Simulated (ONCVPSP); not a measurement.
Building the ONCV potential for molybdenum (Mo) (PBE, scalar-relativistic).

ONCVPSP 4.0.1 was run on this input:

```
# ATOM AND REFERENCE CONFIGURATION
# atsym  z   nc   nv     iexc    psfile
  Mo 42.00    8    2        4      upf
#
#   n    l    f
    1    0    2.00
    2    0    2.00
    2    1    6.00
    3    0    2.00
    3    1    6.00
    3    2   10.00
    4    0    2.00
    4    1    6.00
    4    2    5.00
    5    0    1.00
#
# PSEUDOPOTENTIAL AND OPTIMIZATION
# lmax
    2
#
#   l,   rc,      ep,       ncon, nbas, qcut
    0    2.35    0.00    4    8    2.70
    1    2.30    0.21    4    9    4.10
    2    1.60    0.00    4    8    6.70
#
# LOCAL POTENTIAL
# lloc, lpopt,  rc(5),   dvloc0
    4    5    1.50    0.00
#
# VANDERBILT-KLEINMAN-BYLANDER PROJECTORs
# l, nproj, debl
    0    2    0.40
    1    1    3.80
    2    2    1.30
#
# MODEL CORE CHARGE
# icmod, fcfact, rcfact
    0    0.00    0.00
#
# LOG DERIVATIVE ANALYSIS
# epsh1, epsh2, depsh
   -2.00    5.00    0.02
#
# OUTPUT GRID
# rlmax, drl
    6.00    0.01
#
# TEST CONFIGURATIONS
# ncnf
    4
# nvcnf
#   n    l    f
    2
    4    2    5.00
    5    0    0.00
#
    2
    4    2    4.00
    5    0    0.00
#
    2
    4    2    3.00
    5    0    0.00
#
    2
    4    2    4.00
    5    0    2.00
#
```

Command:

```bash
oncvpsp.x < Mo.dat > Mo.out
```

Resulting log (shortened: citation, most of the input echo, consistency checks and plot data are left out):

```
[... start of the log left out ...]
    Energy error per electron        Cutoff
         Ha          eV             Ha
         0.01000     0.27211        1.49
         0.00100     0.02721        2.73
         0.00010     0.00272       26.09
         0.00001     0.00027       33.42

Calculating optimized projector #   2

 for l=   0

    Fraction of norm inside rc  0.118881
    Optimizing pswf for qcut=   2.70 a_B^-1,  ecut=   3.64 Ha
    Residual kinetic energy error=  4.52D-04 Ha

    Energy error per electron        Cutoff
         Ha          eV             Ha
         0.01000     0.27211        2.11
         0.00100     0.02721        3.28
         0.00010     0.00272        4.97
         0.00001     0.00027       40.90

   Wellstate for l =  1  n =  5
     eigenvalue =   0.2100
     asymptotic potential =   0.7100
     half-point radius =  3.8411

Calculating optimized projector #   1

 for l=   1

    Fraction of norm inside rc  0.184944
    Optimizing pswf for qcut=   4.11 a_B^-1,  ecut=   8.44 Ha
    Residual kinetic energy error=  1.30D-03 Ha
 ERROR pspot:  first pseudo wave function has node,          program will stop
 ERROR pspot: try changing psp parameters for this l
```

The run stopped because the optimised pseudo-wave of the first projector has a node, so the radial equation cannot be inverted for a potential.

The run took about 1.6 s on one core of a shared server CPU.
